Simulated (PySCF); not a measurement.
One molecule, one basis, several functionals.

Compound: C4H7ClSi.
InChI=1S/C4H7ClSi/c5-3-1-4(6)2-3/h1,4H,2H2,6H3/t4-/m1/s1

PySCF, pcSseg-1 basis, density fitting, gas phase, PBE0-D3(BJ)/def2-SVP geometry. One functional is left out:

```tsv
functional	exact exchange (%)	HOMO energy (eV)	LUMO energy (eV)	dipole moment (D)
B97-D	0	-5.88	-0.96	1.279
BLYP	0	-5.75	-0.90	1.216
BP86	0	-6.03	-1.15	1.281
LDA	0	-6.08	-1.26	1.302
OPBE	0	-5.92	-0.95	1.287
PBE	0	-5.93	-1.05	1.250
B3LYP	20	-6.82	-0.29	1.324
B97-2	21	-6.81	-0.14	1.374
PBE0	25	-7.05	-0.09	1.375
BHandHLYP	50	-8.00	1.02	1.446
```

Predict the row of mPW1PW91 (25 % exact exchange) by straight lines through the other rows, and check it.

```csv
property,line,computed,computed − line,"PBE0 (25 %), for comparison"
HOMO energy (eV),-6.99,-7.08,-0.09,-7.05
LUMO energy (eV),-0.03,-0.11,-0.08,-0.09
dipole moment (D),1.363,1.387,+0.024,1.375
```

Which of these properties follows the share of exact exchange most closely, and which least?

Most closely the HOMO energy, least the dipole moment; the correlations over the tabulated rows are HOMO energy -0.992, LUMO energy 0.988, dipole moment 0.923. The HOMO energy moves by -0.420 eV for every 10 %. Functionals with the same share still differ in their other parts: at 0 % BLYP and LDA differ by 0.33 eV in it.

Timing: 11 timed runs behind this (inputs of 13 atoms) took 20 to 30 s of wall time each (median 24 s), on one thread of Arm Neoverse N1. Among them: BHandHLYP/pcSseg-1 NMR shielding, 20 s; mPW1PW91/pcSseg-1 NMR shielding, 20 s; BLYP/pcSseg-1 NMR shielding, 29 s; B97-D/pcSseg-1 NMR shielding, 30 s. The times give a sense of scale, and aren't a controlled comparison. The hosts were shared, so the times are rough.
